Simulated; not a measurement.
All-electron atom: U2+ in [Rn] 5f4.

All-electron calculation, scalar-relativistic Kohn-Sham, Wu-Cohen GGA, spin-polarised, spherical densities, finite nucleus; open shells are filled with parallel spins first (spin-orbit coupling, left out, can overturn this in heavy ions); Fermi nuclear charge, rms radius 5.8571 fm. Program: a radial shooting solver on a logarithmic mesh with Libxc functionals.

Energy parts (eV):
| part | energy |
|---|---|
| total | -760808.11 |
| kinetic | 893413.87 |
| electron-nucleus | -1923932.94 |
| Hartree | 282500.18 |
| exchange-correlation | -12789.22 |

Orbitals (lengths in bohr, moments of r in powers of bohr):
orbital  occ.  eigenvalue (eV)       <r^4>
1s up       1        -115919.6   1.961e-07
1s down     1        -115919.7   1.961e-07
2s up       1        -21683.83  0.00002686
2s down     1        -21683.82  0.00002686
2p up       3        -18032.93  0.00002441
2p down     3        -18032.93  0.00002441
3s up       1        -5481.377   0.0009473
3s down     1        -5481.066   0.0009472
3p up       3        -4467.171    0.001128
3p down     3        -4466.849    0.001128
3d up       5        -3583.098   0.0008712
3d down     5        -3582.847   0.0008711
4s up       1        -1402.813     0.01916
4s down     1        -1402.601     0.01917
4p up       3        -1071.256     0.02660
4p down     3        -1071.075     0.02659
4d up       5        -736.3112     0.03348
4d down     5        -736.1156     0.03345
4f up       7        -381.2797     0.03879
4f down     7        -380.9743     0.03870
5s up       1        -318.6396      0.3487
5s down     1        -317.5609      0.3464
5p up       3        -216.3390      0.5780
5p down     3        -214.8893      0.5730
5d up       5        -108.5115       1.215
5d down     5        -106.6547       1.205
5f up       4         -14.1203       19.09
5f down     0         -12.1517       23.69
6s up       1         -58.8628       8.672
6s down     1         -56.7675       8.869
6p up       3         -34.7736       20.97
6p down     3         -33.0313       22.00

The highest occupied level is 5f up at -14.120 eV. The spin density at the nucleus is -15.48 e/bohr^3 (1s 0.04, 2s -0.89, 3s -6.67, 4s 6.29, 5s -32.18, 6s 17.94). The electron density at the nucleus is 6.761e+06 e/bohr^3 (large components only). For comparison, the ionisation energy in NIST's Atomic Spectra Database is 19.8 eV (measured). In exact Kohn-Sham theory the highest level is minus the ionisation energy, but local and semilocal functionals leave it too shallow, through self-interaction and a potential that decays too fast; potentials with the right tail come closer. Spin moment in Bohr magnetons: 4. The density falls to 0.001 e/bohr^3 at r = 3.82 bohr.

The run behind this took 0.32 s on one thread of Arm Neoverse V2. The host was shared with other jobs.
